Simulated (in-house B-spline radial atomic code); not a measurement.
No³⁺ is squeezed into an impenetrable sphere of radius R (the orbitals vanish at R). Method: Dirac-Kohn-Sham LDA VWN5, spherical fractional occupations, Fermi nucleus of rms radius 5.89892 fm. Calculated with a B-spline radial code for spherical atoms.

Energies in eV above the free ion in [Rn] 5f13:

```tsv
R (bohr)	highest level (eV)	[Rn] 5f13	[Xe] 4f14 5d10 5f13 6s2 6p5 6d1	[Xe] 4f14 5d9 5f14 6s2 6p6
9.48	-35.5	0	33.44	141.4
6.82	-35.5	0.0001319	33.44	141.4
5.16	-35.5	0.01971	33.61	141.4
3.97	-35	0.6803	35.34	142
3.64	-34.4	1.785	37.29	143.1
3.04	-31.5	10.17	48.89	151.3
2.66	-26.5	30.74	73.72	171.5
2.08	-5.54	175.3	233.2	315.6
1.6	80.5	837.3	928.2	981.8
1.56	96.2	962.8	1058	1108
```

Does [Xe] 4f14 5d10 5f13 6s2 6p5 6d1 fall below [Rn] 5f13 under compression?

No, it stays above over the whole range.

Does [Xe] 4f14 5d9 5f14 6s2 6p6 fall below [Rn] 5f13 under compression?

No, it stays above over the whole range.

The highest level is first positive in the row R = 1.6 bohr, pushed up by confinement above the zero of the free ion's potential. Each configuration is held fixed and needn't be the lowest in the sphere.

Time and hardware: 31 timed runs behind this took 0.7 to 1.6 s of wall time each (median 0.8 s), on one thread (processor not recorded).
